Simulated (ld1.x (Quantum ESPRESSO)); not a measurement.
# Building the TM potential for osmium (PBE, fully relativistic).

The input file (ld1.x (Quantum ESPRESSO) 7.5):

```
&input
   title='Os', zed=76., rel=2, dft='PBE', iswitch=3,
   config='[Xe] 4f14 5d6 6s1 6p0', rel_dist='average',
   nld=5, rlderiv=2.05, eminld=-9.0, emaxld=5.0, deld=0.04
 /
 &inputp
   pseudotype=2, tm=.true., lloc=1,
   nlcc=.false.,
   file_pseudopw='Os.UPF', file_wfcaegen='ae.wfc', file_wfcncgen='nc.wfc', file_beta='beta', file_chi='chi'
 /
3
5S  1  0   2.00   0.00  1.40  1.40  0.0
5D  3  2   6.00   0.00  1.90  1.90  0.0
5P  2  1   6.00   0.00  1.85  1.85  0.0
 &test
   configts(1)='5s2 5p6 5d6 6s1 6p0'
 /
```

Command:

```bash
ld1.x < Os.in > Os.out
```

Output (shortened: banner, matrices, multipoles, cross overlaps and the repeated all-electron block are left out):

```
Program LD1 v.7.5
     --------------------------- All-electron run ----------------------------

     Os
     dirac relativistic calculation

     atomic number is 76.00
     dft =PBE   lsd =0 sic =0 latt =0  beta=0.20 tr2=1.0E-14
     Exchange-correlation= PBE
                           (   1   4   3   4   0   0   0)
     mesh =1275 r(mesh) =  98.91557 a.u. xmin = -7.00 dx = 0.01250
     1 Ry =  13.60569312 eV, c = 137.03599908

     n l j   nl                  e(Ry)          e(Ha)          e(eV)
     Spin orbit split results
     1 0 0.5 1S 1( 2.00)     -5422.5953     -2711.2976    -73778.1673
     2 0 0.5 2S 1( 2.00)      -944.1716      -472.0858    -12846.1084
     2 1 0.5 2P 1( 2.00)      -903.8517      -451.9258    -12297.5283
     2 1 1.5 2P 1( 4.00)      -791.2934      -395.6467    -10766.0951
     3 0 0.5 3S 1( 2.00)      -220.1558      -110.0779     -2995.3725
     3 1 0.5 3P 1( 2.00)      -202.1521      -101.0761     -2750.4197
     3 1 1.5 3P 1( 4.00)      -177.6058       -88.8029     -2416.4501
     4 0 0.5 4S 1( 2.00)       -46.9246       -23.4623      -638.4422
     4 1 0.5 4P 1( 2.00)       -39.3742       -19.6871      -535.7138
     4 1 1.5 4P 1( 4.00)       -33.6090       -16.8045      -457.2738
     3 2 1.5 3D 1( 4.00)      -147.5108       -73.7554     -2006.9869
     3 2 2.5 3D 1( 6.00)      -142.1949       -71.0974     -1934.6602
     5 0 0.5 5S 1( 2.00)        -7.3039        -3.6519       -99.3745
     5 1 0.5 5P 1( 2.00)        -4.9797        -2.4899       -67.7528
     5 1 1.5 5P 1( 4.00)        -4.0817        -2.0409       -55.5347
     4 2 1.5 4D 1( 4.00)       -21.2368       -10.6184      -288.9415
     4 2 2.5 4D 1( 6.00)       -20.1691       -10.0846      -274.4150
     4 3 2.5 4F 1( 6.00)        -4.5144        -2.2572       -61.4220
     4 3 3.5 4F 1( 8.00)        -4.3083        -2.1541       -58.6170
     5 2 1.5 5D 1( 2.40)        -1.0878        -0.5439       -14.8006
     5 2 2.5 5D 1( 3.60)        -1.0076        -0.5038       -13.7097
     6 0 0.5 6S 1( 1.00)        -0.9660        -0.4830       -13.1426
     6 1 0.5 6P 1( 0.00)        -0.5724        -0.2862        -7.7873
     6 1 1.5 6P 1( 0.00)        -0.5038        -0.2519        -6.8548
     Averaged results
     1 0     1S 1( 2.00)     -5422.5953     -2711.2976    -73778.1673
     2 0     2S 1( 2.00)      -944.1716      -472.0858    -12846.1084
     2 1     2P 1( 6.00)      -828.8128      -414.4064    -11276.5728
     3 0     3S 1( 2.00)      -220.1558      -110.0779     -2995.3725
     3 1     3P 1( 6.00)      -185.7879       -92.8940     -2527.7733
     4 0     4S 1( 2.00)       -46.9246       -23.4623      -638.4422
     4 1     4P 1( 6.00)       -35.5307       -17.7654      -483.4204
     3 2     3D 1(10.00)      -144.3213       -72.1606     -1963.5909
     5 0     5S 1( 2.00)        -7.3039        -3.6519       -99.3745
     5 1     5P 1( 6.00)        -4.3811        -2.1905       -59.6074
     4 2     4D 1(10.00)       -20.5962       -10.2981      -280.2256
     4 3     4F 1(14.00)        -4.3966        -2.1983       -59.8192
     5 2     5D 1( 6.00)        -1.0397        -0.5199       -14.1460
     6 0     6S 1( 1.00)        -0.9660        -0.4830       -13.1426
     6 1     6P 1( 0.00)        -0.5267        -0.2633        -7.1656

     final scf error:  7.4E-15 reached in  30 iterations

     Etot =  -34562.852513 Ry,  -17281.426256 Ha, -470251.564741 eV

     Ekin =   39246.619083 Ry,   19623.309541 Ha,  533977.455356 eV
     Encl =  -86573.842498 Ry,  -43286.921249 Ha,-1177897.133509 eV
     Eh   =   13445.675608 Ry,    6722.837804 Ha,  182937.736157 eV
     Exc  =    -681.304705 Ry,    -340.652353 Ha,   -9269.622745 eV

     normalization and overlap integrals

     s(1S/1S) =  1.000000  <r> =   0.0177  <r2> =    0.0004  r(max) =   0.0110
     s(2S/2S) =  1.000000  <r> =   0.0742  <r2> =    0.0066  r(max) =   0.0636
     s(2P/2P) =  1.000000  <r> =   0.0613  <r2> =    0.0047  r(max) =   0.0477
     s(2P/2P) =  1.000000  <r> =   0.0695  <r2> =    0.0059  r(max) =   0.0540
     s(3S/3S) =  1.000000  <r> =   0.1933  <r2> =    0.0429  r(max) =   0.1794
     s(3P/3P) =  1.000000  <r> =   0.1835  <r2> =    0.0393  r(max) =   0.1685
     s(3P/3P) =  1.000000  <r> =   0.1986  <r2> =    0.0458  r(max) =   0.1816
     s(4S/4S) =  1.000000  <r> =   0.4317  <r2> =    0.2106  r(max) =   0.4042
     s(4P/4P) =  1.000000  <r> =   0.4357  <r2> =    0.2163  r(max) =   0.4042
     s(4P/4P) =  1.000000  <r> =   0.4693  <r2> =    0.2505  r(max) =   0.4357
     s(3D/3D) =  1.000000  <r> =   0.1734  <r2> =    0.0353  r(max) =   0.1432
     s(3D/3D) =  1.000000  <r> =   0.1781  <r2> =    0.0371  r(max) =   0.1469
     s(5S/5S) =  1.000000  <r> =   1.0071  <r2> =    1.1393  r(max) =   0.9110
     s(5P/5P) =  1.000000  <r> =   1.1002  <r2> =    1.3702  r(max) =   0.9697
     s(5P/5P) =  1.000000  <r> =   1.2008  <r2> =    1.6340  r(max) =   1.0584
     s(4D/4D) =  1.000000  <r> =   0.4825  <r2> =    0.2697  r(max) =   0.4303
     s(4D/4D) =  1.000000  <r> =   0.4938  <r2> =    0.2823  r(max) =   0.4412
     s(4F/4F) =  1.000000  <r> =   0.5525  <r2> =    0.3766  r(max) =   0.4042
     s(4F/4F) =  1.000000  <r> =   0.5607  <r2> =    0.3883  r(max) =   0.4093
     s(5D/5D) =  1.000000  <r> =   1.7166  <r2> =    3.4979  r(max) =   1.3255
     s(5D/5D) =  1.000000  <r> =   1.7837  <r2> =    3.7850  r(max) =   1.3761
     s(6S/6S) =  1.000000  <r> =   2.7815  <r2> =    8.7445  r(max) =   2.3852
     s(6P/6P) =  1.000000  <r> =   3.4954  <r2> =   13.9141  r(max) =   2.9499
     s(6P/6P) =  1.000000  <r> =   3.8246  <r2> =   16.6160  r(max) =   3.2196

     ------------------------ End of All-electron run ------------------------

     --------------------- Generating NC pseudopotential ---------------------

      Generating local pot.: lloc=1, j= 0.50, matching radius rcloc =   1.8500

      Generating local pot.: lloc=1, j= 1.50, matching radius rcloc =   1.8500

     Fully relativistic calculation: |psi|^2

     Wfc 5S LC norm =  0.99951322 SC norm =  0.00048664 missing  0.00000014

     Wfc 5D LC norm =  0.99982710 SC norm =  0.00017283 missing  0.00000007

     Wfc 5D LC norm =  0.99983944 SC norm =  0.00015294 missing  0.00000761

      Wfc   5S  rcut= 1.411  Using Troullier-Martins method

      Wfc   5D  rcut= 1.905  Using Troullier-Martins method

      Wfc   5D  rcut= 1.905  Using Troullier-Martins method

     ------------------- End of pseudopotential generation -------------------

     Computing logarithmic derivative in   2.04018
     Computing logarithmic derivative in   2.04018
     Computing the partial wave expansion
     R is outside the sphere for l=    0 j= 0.50
       no projector for channel:   1
       no projector for channel:   1
     R is outside the sphere for l=    2 j= 1.50
     R is outside the sphere for l=    2 j= 2.50

     ---------------------- Testing the pseudopotential ----------------------

     Os
     dirac relativistic calculation

     atomic number is 76.00   valence charge is 16.00
     dft =PBE   lsd =0 sic =0 latt =0  beta=0.20 tr2=1.0E-14
     mesh =1275 r(mesh) =  98.91557 xmin = -7.00 dx = 0.01250

     n l  j  nl             e AE (Ry)       e PS (Ry)    De AE-PS (Ry)
     1 0 0.5 5S   1( 2.00)       -7.30389       -7.30390        0.00001
     2 1 0.5 5P   1( 2.00)       -4.97974       -4.35813       -0.62161  !
     2 1 1.5 5P   1( 4.00)       -4.08172       -4.35813        0.27641  !
     3 2 1.5 5D   1( 2.40)       -1.08782       -1.08782       -0.00001
     3 2 2.5 5D   1( 3.60)       -1.00764       -1.00765        0.00001
     2 0 0.5 6S   1( 1.00)       -0.96597       -0.95532       -0.01065  !
     3 1 0.5 6P   1( 0.00)       -0.57236       -0.54849       -0.02387  !
     3 1 1.5 6P   1( 0.00)       -0.50382       -0.54849        0.04467  !

     eps = 9.4E-15  iter = 19

     Etot =  -34562.852513 Ry,  -17281.426256 Ha, -470251.564741 eV
     Etotps =  -182.542619 Ry,     -91.271309 Ha,   -2483.618854 eV

     Ekin =      55.534894 Ry,      27.767447 Ha,     755.590730 eV
     Encl =    -360.764937 Ry,    -180.382469 Ha,   -4908.457024 eV
     Ehrt =     139.993963 Ry,      69.996981 Ha,    1904.714895 eV
     Ecxc =     -17.932488 Ry,      -8.966244 Ha,    -243.983928 eV
     Epseu=       0.625949 Ry,       0.312975 Ha,       8.516473 eV

     ---------------------- End of pseudopotential test ----------------------
```

Generation and configuration tests took about 3.8 s on one core of a shared server CPU.

Transferability test of the new file with ld1.x, input:

```
&input
   title='Os', zed=76., rel=2, dft='PBE', iswitch=2,
   config='[Xe] 4f14 5d6 6s1 6p0', rel_dist='average'
 /
 &test
   file_pseudo='Os.UPF', nconf=8,
   configts(1)='5s2 5p6 5d6 6s1 6p0',
   configts(2)='5s2 5p6 5d6 6s2 6p0',
   configts(3)='5s2 5p6 5d6 6s0 6p0',
   configts(4)='5s2 5p6 5d5 6s0 6p0',
   configts(5)='5s2 5p6 5d5 6s2 6p1',
   configts(6)='5s2 5p6 5d6 6s0 6p2',
   configts(7)='5s2 5p6 5d6 6s1.5 6p0',
   configts(8)='5s2 5p6 5d6.5 6s1.5 6p0'
 /
```

```bash
ld1.x < Os.test.in > Os.test.out
```

Pseudopotential blocks of its output, shortened (energy terms left out; the distinct warnings before each block abridged to one line each):

```
     ---------------------- Testing the pseudopotential ----------------------

     n l  j  nl             e AE (Ry)       e PS (Ry)    De AE-PS (Ry)
     1 0 0.5 5S   1( 2.00)       -7.30389       -7.30390        0.00001
     2 1 0.5 5P   1( 2.00)       -4.97974       -4.35813       -0.62161  !
     2 1 1.5 5P   1( 4.00)       -4.08172       -4.35813        0.27641  !
     3 2 1.5 5D   1( 2.40)       -1.08782       -1.08782       -0.00001
     3 2 2.5 5D   1( 3.60)       -1.00764       -1.00765        0.00001
     2 0 0.5 6S   1( 1.00)       -0.96597       -0.95532       -0.01065  !
     3 1 0.5 6P   1( 0.00)       -0.57236       -0.54849       -0.02387  !
     3 1 1.5 6P   1( 0.00)       -0.50382       -0.54849        0.04467  !

     eps = 9.3E-15  iter = 19

     Etot =  -34562.852513 Ry,  -17281.426256 Ha, -470251.564741 eV
     Etotps =  -182.542619 Ry,     -91.271309 Ha,   -2483.618854 eV

     ---------------------- End of pseudopotential test ----------------------

          ---------------------- Testing the pseudopotential ----------------------

     n l  j  nl             e AE (Ry)       e PS (Ry)    De AE-PS (Ry)
     1 0 0.5 5S   1( 2.00)       -6.71297       -6.71816        0.00518  !
     2 1 0.5 5P   1( 2.00)       -4.38750       -3.77013       -0.61738  !
     2 1 1.5 5P   1( 4.00)       -3.48835       -3.77013        0.28177  !
     3 2 1.5 5D   1( 2.40)       -0.50717       -0.51097        0.00379
     3 2 2.5 5D   1( 3.60)       -0.43021       -0.43389        0.00368
     2 0 0.5 6S   1( 2.00)       -0.45228       -0.44588       -0.00639  !
     3 1 0.5 6P   1( 0.00)       -0.12390       -0.10942       -0.01447  !
     3 1 1.5 6P   1( 0.00)       -0.08352       -0.10857        0.02505  !

     eps = 9.5E-15  iter = 21

     Etot =  -34563.556968 Ry,  -17281.778484 Ha, -470261.149350 eV
     Etotps =  -183.238673 Ry,     -91.619337 Ha,   -2493.089158 eV
     dEtot_ae =      -0.704456 Ry
     dEtot_ps =      -0.696055 Ry,   Delta E=      -0.008401 Ry

     ---------------------- End of pseudopotential test ----------------------

          ---------------------- Testing the pseudopotential ----------------------

     n l  j  nl             e AE (Ry)       e PS (Ry)    De AE-PS (Ry)
     1 0 0.5 5S   1( 2.00)       -7.97246       -7.96491       -0.00755  !
     2 1 0.5 5P   1( 2.00)       -5.64872       -5.01998       -0.62875  !
     2 1 1.5 5P   1( 4.00)       -4.75063       -5.01998        0.26935  !
     3 2 1.5 5D   1( 2.40)       -1.73506       -1.72956       -0.00550  !
     3 2 2.5 5D   1( 3.60)       -1.65100       -1.64567       -0.00534  !
     2 0 0.5 6S   1( 0.00)       -1.52818       -1.51152       -0.01666  !
     3 1 0.5 6P   1( 0.00)       -1.07864       -1.04646       -0.03218  !
     3 1 1.5 6P   1( 0.00)       -0.98489       -1.04646        0.06157  !

     eps = 7.4E-15  iter = 18

     Etot =  -34561.609021 Ry,  -17280.804510 Ha, -470234.646171 eV
     Etotps =  -181.312595 Ry,     -90.656297 Ha,   -2466.883526 eV
     dEtot_ae =       1.243492 Ry
     dEtot_ps =       1.230024 Ry,   Delta E=       0.013468 Ry

     ---------------------- End of pseudopotential test ----------------------

          ---------------------- Testing the pseudopotential ----------------------

     n l  j  nl             e AE (Ry)       e PS (Ry)    De AE-PS (Ry)
     1 0 0.5 5S   1( 2.00)       -8.96491       -8.95700       -0.00791  !
     2 1 0.5 5P   1( 2.00)       -6.63012       -5.99314       -0.63698  !
     2 1 1.5 5P   1( 4.00)       -5.71894       -5.99314        0.27421  !
     3 2 1.5 5D   1( 2.00)       -2.62579       -2.61948       -0.00630  !
     3 2 2.5 5D   1( 3.00)       -2.53216       -2.52610       -0.00606  !
     2 0 0.5 6S   1( 0.00)       -2.23582       -2.21164       -0.02418  !
     3 1 0.5 6P   1( 0.00)       -1.71370       -1.67893       -0.03477  !
     3 1 1.5 6P   1( 0.00)       -1.58698       -1.67893        0.09195  !

     eps = 9.7E-15  iter = 25

     Etot =  -34559.489408 Ry,  -17279.744704 Ha, -470205.807369 eV
     Etotps =  -179.198795 Ry,     -89.599398 Ha,   -2438.123818 eV
     dEtot_ae =       3.363105 Ry
     dEtot_ps =       3.343823 Ry,   Delta E=       0.019281 Ry

     ---------------------- End of pseudopotential test ----------------------

          Warning: n=1, l=0 expected 0 nodes, found 1
     ---------------------- Testing the pseudopotential ----------------------

     n l  j  nl             e AE (Ry)       e PS (Ry)    De AE-PS (Ry)
     1 0 0.5 5S   1( 2.00)       -7.03815       -7.02475       -0.01340  !
     2 1 0.5 5P   1( 2.00)       -4.70486       -4.06416       -0.64070  !
     2 1 1.5 5P   1( 4.00)       -3.79649       -4.06416        0.26767  !
     3 2 1.5 5D   1( 2.00)       -0.75828       -0.74654       -0.01174  !
     3 2 2.5 5D   1( 3.00)       -0.67377       -0.66222       -0.01156  !
     2 0 0.5 6S   1( 2.00)       -0.59406       -0.57337       -0.02068  !
     3 1 0.5 6P   1( 0.33)       -0.21814       -0.19130       -0.02684  !
     3 1 1.5 6P   1( 0.67)       -0.16178       -0.19130        0.02952  !

     eps = 5.6E-15  iter = 21

     Etot =  -34563.112366 Ry,  -17281.556183 Ha, -470255.100226 eV
     Etotps =  -182.809099 Ry,     -91.404549 Ha,   -2487.244497 eV
     dEtot_ae =      -0.259853 Ry
     dEtot_ps =      -0.266480 Ry,   Delta E=       0.006627 Ry

     ---------------------- End of pseudopotential test ----------------------

          ---------------------- Testing the pseudopotential ----------------------

     n l  j  nl             e AE (Ry)       e PS (Ry)    De AE-PS (Ry)
     1 0 0.5 5S   1( 2.00)       -6.95746       -6.91732       -0.04014  !
     2 1 0.5 5P   1( 2.00)       -4.63268       -3.97268       -0.66000  !
     2 1 1.5 5P   1( 4.00)       -3.73371       -3.97268        0.23896  !
     3 2 1.5 5D   1( 2.40)       -0.73215       -0.70158       -0.03058  !
     3 2 2.5 5D   1( 3.60)       -0.65148       -0.62167       -0.02981  !
     2 0 0.5 6S   1( 0.00)       -0.61144       -0.58163       -0.02981  !
     3 1 0.5 6P   1( 0.67)       -0.24519       -0.21055       -0.03465  !
     3 1 1.5 6P   1( 1.33)       -0.19072       -0.21055        0.01983  !

     eps = 4.7E-15  iter = 22

     Etot =  -34562.796625 Ry,  -17281.398312 Ha, -470250.804351 eV
     Etotps =  -182.529045 Ry,     -91.264522 Ha,   -2483.434166 eV
     dEtot_ae =       0.055888 Ry
     dEtot_ps =       0.013574 Ry,   Delta E=       0.042313 Ry

     ---------------------- End of pseudopotential test ----------------------

          ---------------------- Testing the pseudopotential ----------------------

     n l  j  nl             e AE (Ry)       e PS (Ry)    De AE-PS (Ry)
     1 0 0.5 5S   1( 2.00)       -6.99766       -7.00051        0.00285
     2 1 0.5 5P   1( 2.00)       -4.67293       -4.05374       -0.61919  !
     2 1 1.5 5P   1( 4.00)       -3.77446       -4.05374        0.27927  !
     3 2 1.5 5D   1( 2.40)       -0.78807       -0.79013        0.00206
     3 2 2.5 5D   1( 3.60)       -0.70959       -0.71160        0.00201
     2 0 0.5 6S   1( 1.50)       -0.70214       -0.69379       -0.00835  !
     3 1 0.5 6P   1( 0.00)       -0.33913       -0.31967       -0.01946  !
     3 1 1.5 6P   1( 0.00)       -0.28383       -0.31967        0.03584  !

     eps = 3.6E-15  iter = 18

     Etot =  -34563.269009 Ry,  -17281.634504 Ha, -470257.231459 eV
     Etotps =  -182.954379 Ry,     -91.477190 Ha,   -2489.221138 eV
     dEtot_ae =      -0.416496 Ry
     dEtot_ps =      -0.411760 Ry,   Delta E=      -0.004736 Ry

     ---------------------- End of pseudopotential test ----------------------

          ---------------------- Testing the pseudopotential ----------------------

     n l  j  nl             e AE (Ry)       e PS (Ry)    De AE-PS (Ry)
     1 0 0.5 5S   1( 2.00)       -6.62343       -6.62534        0.00191
     2 1 0.5 5P   1( 2.00)       -4.30133       -3.68324       -0.61808  !
     2 1 1.5 5P   1( 4.00)       -3.40606       -3.68324        0.27718  !
     3 2 1.5 5D   1( 2.60)       -0.44675       -0.44834        0.00159
     3 2 2.5 5D   1( 3.90)       -0.37257       -0.37414        0.00157
     2 0 0.5 6S   1( 1.50)       -0.42535       -0.41873       -0.00662  !
     3 1 0.5 6P   1( 0.00)       -0.11034       -0.09622       -0.01412  !
     3 1 1.5 6P   1( 0.00)       -0.07385       -0.09600        0.02215  !

     eps = 3.8E-15  iter = 21

     Etot =  -34563.553267 Ry,  -17281.776634 Ha, -470261.098994 eV
     Etotps =  -183.239530 Ry,     -91.619765 Ha,   -2493.100814 eV
     dEtot_ae =      -0.700755 Ry
     dEtot_ps =      -0.696911 Ry,   Delta E=      -0.003843 Ry

     ---------------------- End of pseudopotential test ----------------------
```
